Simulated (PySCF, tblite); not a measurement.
Compound: GeH₁₁NSi₃.
SMILES: `[NH2][GeH2][SiH2][SiH2][SiH3]`

Jobs on this species (16 atoms, 92 electrons) with PySCF (density fitting) and tblite. Hardware of each: one thread, Arm Neoverse N1 (aarch64), no GPU, on a shared host. Times come from a shared host and carry two figures at best.

| level and settings | work | basis functions | SCF cycles | wall time |
| --- | --- | --- | --- | --- |
| GFN2-xTB | L-BFGS relaxation | – | – | – |
| PBE0/pcSseg-1 | shieldings, charges and field gradients, density and orbital grids written | 185 | ? | ? |
| GFN2-xTB | Hessian by finite differences | – | – | – |
| wB97X-D/def2-SVPD | 8 singlets by full TDDFT, 3 Tamm–Dancoff triplets, polarisability, density and orbital grids written | 218 | 12 | 1.9 min |

Fill in the missing figures.

- PBE0/pcSseg-1; shieldings, charges and field gradients, density and orbital grids written: 72 s, 11 SCF cycles
